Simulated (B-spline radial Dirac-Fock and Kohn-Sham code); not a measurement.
**Widths and yields of inner-shell holes in Db**

System: the free dubnium atom in the configuration [Rn] 5f14 6d3 7s2 (predicted ground configuration).

Input of the calculation (task.json; shells as n, l, electrons):

```json
{"items": [{
  "Z": 105,
  "q": 0,
  "cfg": [[1, 0, 2], [2, 0, 2], [2, 1, 6], [3, 0, 2], [3, 1, 6], [3, 2, 10], [4, 0, 2], [4, 1, 6], [4, 2, 10], [4, 3, 14], [5, 0, 2], [5, 1, 6], [5, 2, 10], [5, 3, 14], [6, 0, 2], [6, 1, 6], [6, 2, 3], [7, 0, 2]],
  "A": 268,
  "rrms": 5.9599,
  "do": ["binding", "quiet", "decay"],
  "holes": ["K", "L1", "L2", "L3", "M1", "M2", "M3", "M4", "M5", "N1", "N2", "N3", "N4", "N5", "N6", "N7"]
}]}
```

Launch: `python xray_run.py task.json out`

Level of theory: a relativistic independent-particle model: LDA orbitals of the hole state, radiative multipoles to third order, Auger rates from the Coulomb interaction with a continuum orbital, Dirac-Fock energies; a B-spline atomic structure program.

Partial widths are in eV. Coster-Kronig decay leaves a hole in the same principal shell; its rates are the weakest part of the model, often 1.5 to 2.5 times too large and more for N holes. Holes without an open Auger channel, or with an unreliable SCF state, are not listed.

| hole | radiative | Auger | Coster-Kronig | total | fluorescence yield | lifetime (fs) |
| --- | --- | --- | --- | --- | --- | --- |
| 1s | 153 | 2.74 | 0 | 156 | 0.982 | 0.00422 |
| 2s | 4.96 | 2.45 | 11.4 | 18.8 | 0.263 | 0.0350 |
| 2p1/2 | 8.19 | 3.18 | 2.53 | 13.9 | 0.589 | 0.0473 |
| 2p3/2 | 6.62 | 5.37 | 0 | 12.0 | 0.552 | 0.0549 |
| 3s | 0.274 | 1.99 | 19.3 | 21.5 | 0.0127 | 0.0306 |
| 3p1/2 | 0.275 | 2.06 | 15.0 | 17.3 | 0.0159 | 0.0380 |
| 3p3/2 | 0.310 | 3.27 | 9.81 | 13.4 | 0.0232 | 0.0491 |
| 3d3/2 | 0.440 | 4.55 | 0.582 | 5.58 | 0.0790 | 0.118 |
| 3d5/2 | 0.398 | 4.94 | 0 | 5.34 | 0.0746 | 0.123 |
| 4s | 0.0212 | 0.733 | 14.5 | 15.2 | ? | ? |
| 4p1/2 | 0.0243 | 0.777 | 13.1 | 13.9 | 0.00175 | 0.0474 |
| 4p3/2 | 0.0156 | 0.923 | 9.53 | 10.5 | 0.00149 | 0.0629 |
| 4d3/2 | 0.0114 | 1.10 | 5.74 | 6.85 | 0.00167 | 0.0961 |
| 4d5/2 | 0.00899 | 1.26 | 5.28 | 6.55 | 0.00137 | 0.101 |
| 4f5/2 | 0.000404 | 1.16 | 0.00312 | 1.17 | 0.000346 | 0.564 |
| 4f7/2 | 0.000349 | 1.24 | 0 | 1.24 | 0.000282 | 0.532 |

**Question.** What are the fluorescence yield and the lifetime of the 4s hole?

**Answer.** The yield is the radiative width over the total, 0.00139, and the lifetime is ħ/Γ = 0.0432 fs.
